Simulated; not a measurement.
Consider the substitution at a C–Si bond: `C=C([SiH3])[SiH2][SiH3]` + NH₃ → `C=C(N)[SiH3]` + `[SiH3][SiH3]`.

Program: an electronic-structure code. Geometries: PBE0-D4/def2-TZVP. ΔE: electronic, gas phase. CCSD(T)/CBS adds triple-zeta CCSD(T) − MP2 to the extrapolated MP2 energy (def2 sets, frozen cores). This one scheme is used for every species. DFT in def2-TZVPP. B3LYP here is the variant with VWN-RPA as its local correlation; programs differ in this. Each species was taken in one conformer, which may not be the lowest.

| level | ΔE (kJ/mol) | difference from CCSD(T)/CBS |
| --- | --- | --- |
| PBE-D4 | 40.9 | -14.9 |
| r2SCAN-D4 | 41.9 | -13.9 |
| PBE0-D4 | 44.2 | -11.6 |
| B3LYP-D4 | 45.1 | -10.7 |
| ωB97X-V | 43.1 | -12.7 |
| ωB97M-V | 47.3 | -8.5 |
| B2PLYP | 43.1 | -12.7 |
| PBE | 33.9 | -21.9 |
| r2SCAN | 39.5 | -16.3 |
| PBE0 | 37.5 | -18.3 |
| B3LYP | 34.0 | -21.8 |
| HF/def2-TZVPP | 39.3 | -16.5 |
| MP2/def2-TZVPP | 57.2 | 1.4 |
| SCS-MP2/def2-TZVPP | 53.4 | -2.4 |
| CCSD/def2-TZVPP | 51.4 | -4.4 |
| CCSD(T)/def2-TZVPP | 53.2 | -2.6 |
| HF/def2-QZVPP | 39.6 | -16.2 |
| MP2/def2-QZVPP | 58.8 | 3.0 |
| SCS-MP2/def2-QZVPP | 55.0 | -0.8 |
| HF/CBS(def2) | 39.6 | -16.2 |
| MP2/CBS(def2) | 59.8 | 4.0 |
| CCSD/CBS(def2) | 54.0 | -1.8 |
| CCSD(T)/CBS | 55.8 | 0 |

Largest T1 diagnostic among the species: 0.013.

In def2-TZVPP, CCSD(T) changes the Hartree–Fock value by +13.9 kJ/mol (the triples alone add +1.8 kJ/mol) and MP2 changes it by +17.9 kJ/mol. From PBE to PBE0 (25 % exact exchange), in def2-TZVPP and without D4, ΔE moves by +3.6 kJ/mol.

CCSD(T)/CBS has its own doubt, a few kJ/mol and more with outer-core shells, so smaller differences from it don't rank the levels.

Wall-clock times of runs on species here (4 to 15 atoms): PBE-D4/def2-TZVPP single point (4 runs), 1.1 to 2.9 s each on 2 threads, plus one NVIDIA H100 GPU for one of the runs; PBE0-D4/def2-TZVP vibrational analysis (3 runs), 7.5 s to 2.5 min each on 2 threads. They ran on AMD EPYC 7B13 or AMD EPYC 7R13 (where recorded). Some hosts and some GPUs were shared, and the program was a development build.
